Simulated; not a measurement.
Isolated molecules relaxed with PBE0-D4/def2-TZVP; ΔE leaves out vibrations. CCSD(T)/CBS adds triple-zeta CCSD(T) − MP2 to the extrapolated MP2 energy (def2 sets, frozen cores). This one scheme is used for every species. Functionals use def2-TZVPP. B3LYP here is the variant with VWN-RPA as its local correlation; programs differ in this. Each species was taken in one conformer, which may not be the lowest.

Reaction (hydrogenolysis of a C–N bond): `CBOCN` + H₂ → `CBOC` + NH₃

`CBOCN`:

Cartesian coordinates in Å:
```
C -1.780 -1.480 -0.513
B -0.627 -0.435 -0.628
O 0.380 -0.447 0.272
C 1.388 0.546 0.242
N 1.007 1.659 1.063
H -1.653 -2.176 0.319
H -1.875 -2.052 -1.443
H -2.737 -0.961 -0.391
H -0.596 0.384 -1.514
H 1.528 0.906 -0.782
H 2.304 0.038 0.568
H 1.208 1.504 2.041
H 1.453 2.514 0.766
```

H₂:

```xyz
2

H    -0.099    0.148   -0.328
H     0.099   -0.148    0.328
```

`CBOC`:

```xyz
11

C     1.474   -0.687   -1.013
B     0.550    0.015    0.031
O    -0.788   -0.059   -0.109
C    -1.675    0.552    0.802
H     0.923   -1.190   -1.809
H     2.159    0.039   -1.463
H     2.116   -1.422   -0.513
H     0.997    0.628    0.971
H    -2.304    1.264    0.264
H    -1.135    1.074    1.597
H    -2.317   -0.214    1.243
```

NH₃:

Cartesian coordinates in Å:
```
N -0.075 -0.058 0.265
H 0.931 -0.048 0.153
H -0.440 -0.741 -0.387
H -0.416 0.848 -0.031
```

| level | ΔE (kcal/mol) | difference from CCSD(T)/CBS |
| --- | --- | --- |
| B3LYP-D4 | -17.7 | 0.3 |
| ωB97M-V | -17.4 | 0.6 |
| PBE | -17.7 | 0.3 |
| PBE0 | -18.4 | -0.4 |
| MP2/def2-TZVPP | -17.5 | 0.5 |
| SCS-MP2/def2-TZVPP | -18.0 | 0.0 |
| CCSD/def2-TZVPP | -18.7 | -0.7 |
| HF/def2-QZVPP | -20.8 | -2.8 |
| SCS-MP2/def2-QZVPP | -18.2 | -0.2 |
| HF/CBS(def2) | -20.8 | -2.8 |
| CCSD(T)/CBS | -18.0 | 0 |

Largest T1 diagnostic among the species: 0.012.

The D4 term adds +1.5 kcal/mol with B3LYP and +0.8 kcal/mol with PBE0; it sums over pairs of atoms, weighted by their polarisabilities, and B3LYP, whose exchange is more repulsive, gets the larger term. In def2-TZVPP, CCSD(T) changes the Hartree–Fock value by +2.8 kcal/mol (the triples alone add +0.8 kcal/mol) and MP2 changes it by +3.2 kcal/mol.

CCSD(T)/CBS has its own doubt, a few kJ/mol and more with outer-core shells, so smaller differences from it don't rank the levels.

Wall times of runs on species here (2 to 13 atoms): B97M-V/def2-TZVPP single point (3 runs), 0.15 to 12 s each on 2 threads; B3LYP-D4/def2-TZVPP single point (4 runs), 0.1 to 6.5 s each on 2 to 4 threads; CCSD(T)/def2-QZVPP single point (2 runs), 0.15 to 10 s each on 2 threads; PBE0-D4/def2-TZVP vibrational analysis (3 runs), 0.15 s to 2.5 min each on 2 threads; PBE0-D4/def2-TZVP relaxation (4 runs), 0.15 to 88 s each on 2 to 4 threads; CCSD(T)/def2-TZVPP single point (4 runs), 0.1 s to 2.9 min each on 2 to 4 threads. They ran on AMD EPYC 7R13 or Arm Neoverse V2 (where recorded). Some hosts were shared, so the times are rough. The program was a development build.
